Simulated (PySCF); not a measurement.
Cost against size for one kind of job: GIAO PBE0/pcSseg-1 NMR shielding, non-relativistic, gas phase in PySCF; work: shieldings, charges and field gradients. Hardware: an Arm Neoverse N1 with one thread (shared host). The host was shared with other jobs, so the times are rough. Peak memory is the resident size of the whole Python process, interpreter and libraries included.

```
                     species (SMILES)  atoms  electrons  basis functions  SCF cycles  wall time  peak memory
              O=C(/C=C\[SiH3])O[SiH3]     15         70              173          14       45 s     0.78 GiB
                C#C[Si@](C)(O)O[SiH3]     15         70              173          14       45 s     0.79 GiB
              O=CO/C([SiH3])=C/[SiH3]     15         70              173          14       38 s     0.78 GiB
                   C#CC[SiH2]O[SiH2]O     15         70              173          14       46 s     0.94 GiB
         C#CC(F)(F)[SiH2][SiH2][SiH3]     16         86              197          14       60 s     0.88 GiB
                C=CC[Si@H](CF)C(=C)Cl     19         86              217          14          ?            ?
               C#CCC[C@H](Cl)[SiH2]CF     19         86              217          14       82 s     0.97 GiB
         CC#[C][Al@@H-]([O]C)[AsH2+]C     20         96              227          13       95 s      1.1 GiB
      C=C[C@@H](C=O)[As@H+](C)[AlH3-]     20         96              227          13    1.7 min      1.1 GiB
          CO[Si@@H](CCl)[Si@@H](O)CCl     19        106              231          14    1.7 min     0.99 GiB
    C#C[Si@@H]([SeH])C[C@@H](C)[SiH3]     20        104              234          12    1.7 min      1.1 GiB
            C#C[Si@H]([SeH])CCC[SiH3]     20        104              234          12    1.8 min      1.1 GiB
    F[Si@@H](CC[SiH3])P([SiH3])[SiH3]     22        106              241          13    1.8 min      1.1 GiB
C#C[Si@@H]([SiH2]Cl)[Si@@H]([SiH3])NC     21        110              248          15    1.9 min      1.2 GiB
```

Problem. Estimate the withheld figures.

Solution. `C=CC[Si@H](CF)C(=C)Cl`: 83 s, 1.1 GiB.
